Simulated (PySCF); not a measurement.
NMR problem set

Computed data (PySCF 2.14): shieldings: GIAO PBE0/pcSseg-1, coordinates at the GFN2-xTB level. A single conformation, relativity neglected, fast rotation and ring inversion assumed for equivalent nuclei, no solvent.

Chemical shifts δ = σref − σ; ¹H and ¹³C against TMS, all at this level. Splittings of carbon signals by F and P are missing where no couplings were computed. Where no couplings were computed, multiplicities follow the n + 1 count of equivalent neighbours, and m marks all less simple cases (inequivalent or close neighbours, rings, F or P nearby). Shifts are as computed. Against solution values, carbons near 30 ppm lie about +3 ppm off and those near 130 ppm about +5 ppm (rms about the fit 2.1 ppm; single classes can miss by 10 ppm). Of 1328 compounds with measured shifts, 309 miss one by over three times the rms of a fit or turn the order of signals round; such compounds aren't used in these exercises. Signals without a measured value on file couldn't be tested in this way; 1H shifts scatter by 0.2 ppm about their fit, and single ones miss by 0.5 ppm.

Question: C$_{3}$H$_{13}$NSi$_{2}$. ¹H NMR (400 MHz, computed): δ 4.75 (s, 6H), 2.98 (t, 2H), 1.56 (m, 2H), 0.94 (t, 3H). ¹³C{¹H} NMR (computed): δ 59.8, 28.8, 12.9. Identify the compound.

Answer: SMILES CCCN([SiH3])[SiH3]. Rings plus π bonds: 0. 3 carbon signals for 3 carbons: no two carbons are equivalent. Carbon types of the structure: 2 × CH2, 1 × CH3, leaving 6 H on heteroatoms. δC 59.8: sp3 CH2 bonded to N; pulled downfield by the heteroatom. δC 28.8: sp3 CH2; saturated and bonded to C and H only. δH 2.98: hydrogen on an sp3 CH2 bonded to N; its carbon carries N, which withdraws density. δH 0.94: hydrogen on a methyl carbon; far from electronegative atoms and π systems.

The shifts were computed for this structure.

Question: CH$_{9}$PSi$_{2}$. ¹H NMR (300 MHz, computed): δ 4.40 (m, 1H), 3.44 (m, 3H), 1.07 (m, 2H), 0.41 (m, 3H). ¹³C{¹H} NMR (computed): δ 2.1 (CH3). Give a structure.

Answer: `C[Si@@H]([SiH3])P`. Carbon types of the structure: 1 × CH3, leaving 6 H on heteroatoms. δC 2.1: methyl carbon bonded to Si; an electropositive neighbour leaves it electron-rich and shielded. δH 4.40: hydrogen on a silicon bonded to C, P, Si. δH 1.07: hydrogen on a phosphorus bonded to Si. δH 0.41: hydrogen on a methyl carbon bonded to Si; an electropositive neighbour shields it, as in TMS itself.

Time and hardware: of two timed runs behind this (PBE0/pcSseg-1 NMR shielding; inputs of 13 to 19 atoms), the shorter needed 11 s of wall time and the longer 38 s, on one thread of Arm Neoverse V1 (where recorded). Some hosts were shared with other jobs.
